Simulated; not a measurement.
Values are calculated unless marked as measured or tabulated.
Task: The mean radii <r> (bohr) of the occupied orbitals of an atom or ion are listed with their occupations. Level of theory: Dirac Kohn-Sham, PBE, spin-unpolarised, spherical densities, point nucleus (a radial shooting solver on a logarithmic mesh with Libxc functionals).

orbital      occ.      <r>
1s1/2           2  0.01503
2s1/2           2  0.06238
2p1/2           2  0.05093
2p3/2           4  0.06031
3s1/2           2   0.1597
3p1/2           2   0.1504
3p3/2           4   0.1662
3d3/2           4   0.1435
3d5/2           6   0.1483
4s1/2           2   0.3171
4p1/2    0.666667   0.3119
4p3/2     1.33333   0.3344

Name the element and its charge. Open shells, if any, are shared by 2j + 1.

Result: Z = 86, radon, charge +54: Rn54+ in [Ar] 3d10 4s2 4p2. The 1s radius gives Z: for a bare nucleus <r> = (2 gamma + 1)/(2Z) with gamma = sqrt(1 - (Z/c)^2), 0.01487 bohr for Z = 86, and screening makes it slightly larger (0.01503 here). The occupations add up to 32, and the charge is Z minus that.

The calculation behind this took 0.15 s (wall time) on one thread (processor not recorded).
